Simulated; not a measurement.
Relaxation of B(Me)3 (multiplicity 3). Method: PBE0/def2-TZVP, unrestricted as run.

Input:
```yaml
crystal:
  periodic: [false, false, false]
  atoms:
    - { symbol: B, position_ang: [0.0101, 0.0317, -0.0133] }
    - { symbol: C, position_ang: [1.5564, -0.1304, -0.3918] }
    - { symbol: H, position_ang: [1.9152, -1.1458, -0.1713] }
    - { symbol: H, position_ang: [2.103, 0.5578, 0.2426] }
    - { symbol: H, position_ang: [1.7515, 0.0899, -1.4079] }
    - { symbol: C, position_ang: [-0.5219, -0.6894, 1.275] }
    - { symbol: H, position_ang: [-1.1803, -1.5028, 1.0523] }
    - { symbol: H, position_ang: [-1.1962, 0.0328, 1.9051] }
    - { symbol: H, position_ang: [0.2202, -1.0498, 2.0357] }
    - { symbol: C, position_ang: [-1.0073, 0.7913, -0.9305] }
    - { symbol: H, position_ang: [-1.9841, 0.9775, -0.5024] }
    - { symbol: H, position_ang: [-1.105, 0.2615, -1.8861] }
    - { symbol: H, position_ang: [-0.5616, 1.7757, -1.2075] }
basis:
  gaussian: { orbitals: def2-TZVP }
hamiltonian:
  xc: pbe0
magnetization:
  spin_polarized: true
  initial_magnetization: 2
relax:
  f_tol: 0.004
  max_steps: 150
  escape_saddle: false
```

Output:

```
[...]
the calculation of the forces begins
reference -3926.58012655 eV, -144.2991581192 hartree; 17, 15 occupied and 161, 163 virtual orbitals, 1105 factors
relax step   7: F+E_penalty+E_count = -3926.58009173 eV  Δ(F+E_penalty+E_count) = -2.556e-2 eV  max|allowed force component| = 2.581e-1 eV/Å  Δτ_max = 0.1996 Å  (33 SCF iters, accepted)
these checks for a lower state are left out or cut short: starts, cluster_reference, orbital_swaps, neighbouring_geometries, increment
integrals: 0.08 GiB planned
1105 factors; their error is unknown
mean field: 0.98 GiB planned
mean field -3926.59683438 eV, -144.2997721206 hartree, gradient 2.1e-5 eV, S^2 2.005134; 0 other end points of the search recorded, 0 dependent functions left out
the calculation of the forces begins
reference -3926.59686923 eV, -144.2997734011 hartree; 17, 15 occupied and 161, 163 virtual orbitals, 1105 factors
relax step   8: F+E_penalty+E_count = -3926.59683438 eV  Δ(F+E_penalty+E_count) = -1.674e-2 eV  max|allowed force component| = 1.369e-1 eV/Å  Δτ_max = 0.0635 Å  (33 SCF iters, accepted)
these checks for a lower state are left out or cut short: starts, cluster_reference, orbital_swaps, neighbouring_geometries, increment
integrals: 0.08 GiB planned
1105 factors; their error is unknown
mean field: 0.98 GiB planned
mean field evaluation 96: about -3926.6197 eV, gradient 3.8e-2 eV
mean field -3926.60235192 eV, -144.2999748863 hartree, gradient 2.7e-5 eV, S^2 2.005106; 0 other end points of the search recorded, 0 dependent functions left out
the calculation of the forces begins
reference -3926.60238671 eV, -144.2999761650 hartree; 17, 15 occupied and 161, 163 virtual orbitals, 1105 factors
relax step   9: F+E_penalty+E_count = -3926.60235192 eV  Δ(F+E_penalty+E_count) = -5.518e-3 eV  max|allowed force component| = 1.790e-1 eV/Å  Δτ_max = 0.0855 Å  (33 SCF iters, accepted)
these checks for a lower state are left out or cut short: starts, cluster_reference, orbital_swaps, neighbouring_geometries, increment
integrals: 0.08 GiB planned
1105 factors; their error is unknown
mean field: 0.97 GiB planned
mean field -3926.55264314 eV, -144.2981481226 hartree, gradient 3.7e-5 eV, S^2 2.005100; 0 other end points of the search recorded, 0 dependent functions left out
the calculation of the forces begins
reference -3926.55267800 eV, -144.2981494037 hartree; 17, 15 occupied and 161, 163 virtual orbitals, 1105 factors
relax step  10: F+E_penalty+E_count = -3926.55264314 eV  Δ(F+E_penalty+E_count) = +4.971e-2 eV  max|allowed force component| = 6.557e-1 eV/Å  Δτ_max = 0.1217 Å  (35 SCF iters, rejected (line search))
these checks for a lower state are left out or cut short: starts, cluster_reference, orbital_swaps, neighbouring_geometries, increment
integrals: 0.08 GiB planned
1105 factors; their error is unknown
mean field: 0.97 GiB planned
mean field -3926.60589076 eV, -144.3001049365 hartree, gradient 7.6e-6 eV, S^2 2.005036; 0 other end points of the search recorded, 0 dependent functions left out
the calculation of the forces begins
reference -3926.60592558 eV, -144.3001062162 hartree; 17, 15 occupied and 161, 163 virtual orbitals, 1105 factors
relax step  11: F+E_penalty+E_count = -3926.60589076 eV  Δ(F+E_penalty+E_count) = -3.539e-3 eV  max|allowed force component| = 1.192e-1 eV/Å  Δτ_max = 0.0608 Å  (36 SCF iters, accepted)
these checks for a lower state are left out or cut short: starts, cluster_reference, orbital_swaps, neighbouring_geometries, increment
integrals: 0.08 GiB planned
1105 factors; their error is unknown
mean field: 0.97 GiB planned
mean field -3926.60826841 eV, -144.3001923136 hartree, gradient 2.2e-5 eV, S^2 2.005031; 0 other end points of the search recorded, 0 dependent functions left out
the calculation of the forces begins
reference -3926.60830322 eV, -144.3001935926 hartree; 17, 15 occupied and 161, 163 virtual orbitals, 1105 factors
relax step  12: F+E_penalty+E_count = -3926.60826841 eV  Δ(F+E_penalty+E_count) = -2.378e-3 eV  max|allowed force component| = 1.121e-1 eV/Å  Δτ_max = 0.0417 Å  (35 SCF iters, accepted)
these checks for a lower state are left out or cut short: starts, cluster_reference, orbital_swaps, neighbouring_geometries, increment
integrals: 0.08 GiB planned
1105 factors; their error is unknown
mean field: 0.98 GiB planned
mean field evaluation 128: about -3926.6090 eV, gradient 1.7e-5 eV
mean field -3926.60895368 eV, -144.3002174965 hartree, gradient 1.7e-5 eV, S^2 2.005037; 0 other end points of the search recorded, 0 dependent functions left out
the calculation of the forces begins
reference -3926.60898849 eV, -144.3002187760 hartree; 17, 15 occupied and 161, 163 virtual orbitals, 1105 factors
relax step  13: F+E_penalty+E_count = -3926.60895368 eV  Δ(F+E_penalty+E_count) = -6.853e-4 eV  max|allowed force component| = 3.629e-2 eV/Å  Δτ_max = 0.0202 Å  (35 SCF iters, accepted)
these checks for a lower state are left out or cut short: starts, cluster_reference, orbital_swaps, neighbouring_geometries, increment
integrals: 0.08 GiB planned
1105 factors; their error is unknown
mean field: 0.97 GiB planned
mean field -3926.60914930 eV, -144.3002246856 hartree, gradient 1.6e-5 eV, S^2 2.005035; 0 other end points of the search recorded, 0 dependent functions left out
the calculation of the forces begins
reference -3926.60918412 eV, -144.3002259651 hartree; 17, 15 occupied and 161, 163 virtual orbitals, 1105 factors
relax step  14: F+E_penalty+E_count = -3926.60914930 eV  Δ(F+E_penalty+E_count) = -1.956e-4 eV  max|allowed force component| = 1.236e-2 eV/Å  Δτ_max = 0.0094 Å  (34 SCF iters, accepted)
these checks for a lower state are left out or cut short: starts, cluster_reference, orbital_swaps, neighbouring_geometries, increment
integrals: 0.08 GiB planned
1105 factors; their error is unknown
mean field: 0.97 GiB planned
mean field -3926.60917767 eV, -144.3002257280 hartree, gradient 9.6e-6 eV, S^2 2.005031; 0 other end points of the search recorded, 0 dependent functions left out
the calculation of the forces begins
reference -3926.60921248 eV, -144.3002270075 hartree; 17, 15 occupied and 161, 163 virtual orbitals, 1105 factors
relax step  15: F+E_penalty+E_count = -3926.60917767 eV  Δ(F+E_penalty+E_count) = -2.836e-5 eV  max|allowed force component| = 5.968e-3 eV/Å  Δτ_max = 0.0038 Å  (29 SCF iters, accepted)
these checks for a lower state are left out or cut short: starts, cluster_reference, orbital_swaps, neighbouring_geometries, increment
integrals: 0.08 GiB planned
1105 factors; their error is unknown
mean field: 0.97 GiB planned
mean field -3926.60918167 eV, -144.3002258750 hartree, gradient 8.9e-6 eV, S^2 2.005031; 0 other end points of the search recorded, 0 dependent functions left out
the calculation of the forces begins
reference -3926.60921648 eV, -144.3002271542 hartree; 17, 15 occupied and 161, 163 virtual orbitals, 1105 factors
relax step  16: F+E_penalty+E_count = -3926.60918167 eV  Δ(F+E_penalty+E_count) = -4.000e-6 eV  max|allowed force component| = 3.075e-3 eV/Å  Δτ_max = 0.0022 Å  (29 SCF iters, accepted)
integrals: 0.08 GiB planned
1105 factors; their error is unknown
mean field: 0.97 GiB planned
mean field evaluation 160: about -3926.6092 eV, gradient 4.2e-2 eV
mean field -3926.60918167 eV, -144.3002258750 hartree, gradient 1.2e-5 eV, S^2 2.005031; 1 other end points of the search recorded, 0 dependent functions left out
the calculation of the forces begins
reference -3926.60921648 eV, -144.3002271542 hartree; 17, 15 occupied and 161, 163 virtual orbitals, 1105 factors
Total energy: -3926.60921648 eV, -144.3002271542 hartree
Atom 0 at    -0.002571     0.560994     0.159680 Å, force    -0.002474    -0.001975    -0.003075 eV/Å
Atom 1 at     1.467892    -0.192277    -0.220847 Å, force     0.001883     0.001088     0.002649 eV/Å
Atom 2 at     1.344306    -1.170346    -0.691614 Å, force    -0.000556    -0.000207     0.000689 eV/Å
Atom 3 at     2.178114    -0.225283     0.599292 Å, force     0.001533    -0.000677    -0.001047 eV/Å
Atom 4 at     1.743863     0.575362    -0.956357 Å, force    -0.000595     0.000025     0.000410 eV/Å
Atom 5 at    -0.334373    -0.633395     1.314588 Å, force    -0.000473    -0.001254    -0.001864 eV/Å
Atom 6 at    -0.497524    -1.622645     0.880458 Å, force    -0.000223     0.000387     0.001317 eV/Å
Atom 7 at    -1.281844    -0.167989     1.618417 Å, force     0.000121     0.001029    -0.001141 eV/Å
Atom 8 at     0.369888    -0.666064     2.139925 Å, force     0.000841     0.000422    -0.000804 eV/Å
Atom 9 at    -1.040642     0.823146    -0.986186 Å, force     0.001429     0.001116     0.002648 eV/Å
Atom 10 at    -1.974269     1.240333    -0.593414 Å, force    -0.001217    -0.000475    -0.000711 eV/Å
Atom 11 at    -1.306672    -0.080480    -1.557596 Å, force    -0.000510     0.000013     0.000755 eV/Å
Atom 12 at    -0.666169     1.558644    -1.706445 Å, force     0.000241     0.000509     0.000175 eV/Å
Dipole moment:     0.111878    -0.323598     0.036916 e Å
```

Vibrations at the relaxed geometry, end of the output:

```
Atom 5 at    -0.334373    -0.633395     1.314588 Å, force    -0.000495    -0.001238    -0.001969 eV/Å
Atom 6 at    -0.497524    -1.622645     0.880458 Å, force    -0.000249     0.000467     0.001549 eV/Å
Atom 7 at    -1.281845    -0.167989     1.618417 Å, force     0.000126     0.001018    -0.001198 eV/Å
Atom 8 at     0.369888    -0.666064     2.139925 Å, force     0.000923     0.000475    -0.000778 eV/Å
Atom 9 at    -1.040642     0.823146    -0.986186 Å, force     0.001564     0.001091     0.002859 eV/Å
Atom 10 at    -1.974269     1.240333    -0.593414 Å, force    -0.001260    -0.000466    -0.000778 eV/Å
Atom 11 at    -1.306672    -0.080480    -1.557596 Å, force    -0.000679     0.000188     0.000520 eV/Å
Atom 12 at    -0.666169     1.558644    -1.706445 Å, force     0.000209     0.000491     0.000170 eV/Å
Dipole moment:     0.111882    -0.323598     0.036914 e Å
Vibrations: 118.63 158.33 201.58 210.64 319.03 337.89 349.09 602.97 692.72 767.41 778.41 817.10 868.50 947.85 1104.08 1135.02 1228.88 1323.94 1361.38 1370.64 1438.28 1442.63 1447.80 1459.99 2972.33 3004.35 3005.14 3061.63 3091.66 3109.55 3116.53 3194.70 3199.16 cm⁻¹, zero-point energy 2.990365 eV
```

Outcome: the intended bonds are there, in a shape that is pyramidal, angles summing to 329°; minimum. At this level the state lies 102.5 kcal/mol above the end found at multiplicity 1. <S²> = 2.01. Bonds are judged by distance (1.2 times the sum of covalent radii, 1.32 for bridging hydrogen, 1.5 where pieces are held stiffly; atoms across a flat four-ring of two O, N, S or halogen bridges, and doubly bridged s-block atoms, are not joined).
